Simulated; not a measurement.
Reactions of C2H8BClSi, SMILES `CB[SiH](C)Cl`.

Computed with an electronic-structure code on PBE0-D4/def2-TZVP structures; ΔE is electronic, products minus reactants. CBS: MP2 limit from def2 TZ/QZ plus the TZ coupled-cluster correction, frozen cores. This one scheme is used for every species. DFT in def2-TZVPP. Triplets are unrestricted, without spin–orbit coupling. def2 core potentials past Kr. For I, Se outer-core shells are correlated without core-valence functions, which leaves a few kJ/mol of doubt a bond. Scalar relativity is left out up to krypton. Each species was taken in one conformer, which may not be the lowest.

| reaction | r2SCAN-D4 (kJ/mol) | PBE-D4 (kJ/mol) |
| --- | --- | --- |
| `CB[SiH](C)Cl` + H₂ → `B[SiH](C)Cl` + CH₄ | -8 | -5 |
| `CB[SiH](C)Cl` + HI → `C[SiH](Cl)I` + `BC` | -103 | -96 |
| `CB[SiH](C)Cl` + `CCS` → `CBSCC` + `C[SiH2]Cl` | -124 | -118 |
| `CB[SiH](C)Cl` → `CB[SiH2]Cl` + `[CH2]` (triplet) | 466 | 493 |
| `CB[SiH](C)Cl` + `[SiH3]S` → `CBS[SiH3]` + `C[SiH2]Cl` | -114 | -109 |
| `CB[SiH](C)Cl` + H₂ → `CB[SiH2]Cl` + CH₄ | -16 | -15 |
| `CB[SiH](C)Cl` + `[NH2][AlH2]` → `C[SiH](Cl)[NH][AlH2]` + `BC` | -84 | -71 |
| `CB[SiH](C)Cl` → `CBCl` + `C[SiH]` | 232 | 217 |
| `CB[SiH](C)Cl` + H₂O → `CB[SiH](O)Cl` + CH₄ | -103 | -93 |
| `CB[SiH](C)Cl` + `C[SeH]` → `CB[Se]C` + `C[SiH2]Cl` | -117 | -112 |

(1) Give the CCSD(T)/CBS values in the same order. (An estimate is asked.)

Largest T1 diagnostic: 0.013, for `CBS[SiH3]`.

## Answers

(1) Computed: -12, -109, -121, 486, -113, -17, -90, 215, -96, -118 kJ/mol.

Wall-clock times of runs on species here (2 to 14 atoms): PBE-D4/def2-TZVPP single point (22 runs), 0.1 to 4 s each; r2SCAN-D4/def2-TZVPP single point (22 runs), 0.2 to 8 s each; PBE0-D4/def2-TZVP relaxation (22 runs), 0.15 s to 1.9 min each; PBE0-D4/def2-TZVP vibrational analysis (19 runs), 0.15 s to 3.4 min each. They ran on 2 to 4 threads of various AMD EPYC, Arm Neoverse and Intel Xeon processors (where recorded). Some hosts were shared with other jobs. The program was a development build.
